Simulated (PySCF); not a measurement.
## Do core-level shifts follow atomic charges?

GaMe2(OAc), C₄H₉GaO₂.
Structure used (PBE0-D3(BJ)/def2-SVP), in Å, numbered top down from 1:
```xyz
16
C4H9GaO2 angstrom
Ga     0.778   -0.012    0.553
C      0.375   -0.042    2.467
H     -0.708    0.048    2.638
H      0.880    0.784    2.990
H      0.719   -0.985    2.918
C      2.453    0.004   -0.458
H      2.254   -0.102   -1.534
H      3.114   -0.819   -0.145
H      2.995    0.949   -0.298
O     -0.624    1.094   -0.442
C     -1.155    0.014   -0.837
C     -2.383    0.027   -1.686
O     -0.629   -1.078   -0.468
H     -2.427    0.946   -2.283
H     -3.262    0.004   -1.024
H     -2.415   -0.864   -2.325
```

Binding energies: delta-SCF UKS SCAN, pcX-2 on the ionised atom, pcseg-1 elsewhere, spin-free X2C in PySCF. Charges: PBE0/pcSseg-1 (pcSseg-2 on Ga) ground-state density, for the ionised atom.

```json
{"atom": "C2", "environment": "carbon bonded to Ga and 3 H", "C 1s (eV)": "289.83", "Mulliken (e)": "-0.512", "IAO (e)": "-0.739", "Hirshfeld (e)": "-0.250", "ESP (e)": "-0.905"}
{"atom": "C12", "environment": "carbon bonded to C and 3 H", "C 1s (eV)": "291.36", "Mulliken (e)": "-0.211", "IAO (e)": "-0.458", "Hirshfeld (e)": "-0.112", "ESP (e)": "-0.638"}
{"atom": "C11", "environment": "carbon bonded to C and 2 O", "C 1s (eV)": "294.45", "Mulliken (e)": "+0.459", "IAO (e)": "+0.537", "Hirshfeld (e)": "+0.210", "ESP (e)": "+0.810"}
```

Q: Give the correlation coefficient and slope of binding energy on charge for each scheme.

A: Mulliken: r = 1.00, slope 4.7 eV per e; Hirshfeld: r = 1.00, slope 10.0 eV per e; IAO: r = 0.99, slope 3.5 eV per e; ESP: r = 0.98, slope 2.5 eV per e. On 3 points no scheme stands out.

Q: The point-charge model writes a binding energy as kq + V + constant, with V the potential of the other atoms' charges at the site. What does it give with the ESP charges?

A: V = Σ 14.40 eV Å × q/r over all other atoms: +11.76 eV at C2, +10.16 eV at C12, -12.26 eV at C11. Fitting binding energy − V to q gives k = 17.0 eV per e and leaves an rms residual of 0.57 eV, against 0.36 eV for the fit on q alone. The model has no term for differences in relaxation between sites.

Isolated species at its PBE0-D3(BJ)/def2-SVP geometry (one conformer only).

Of two timed runs behind this (inputs of 16 atoms), the shorter took 1.8 min of wall time and the longer 1.9 min, on one thread of Intel Xeon at 2.5 GHz. Of these: PBE0/pcSseg-1 Ga:pcSseg-2 NMR shielding, 1.8 min. The hosts were shared with other jobs, which can slow a run.
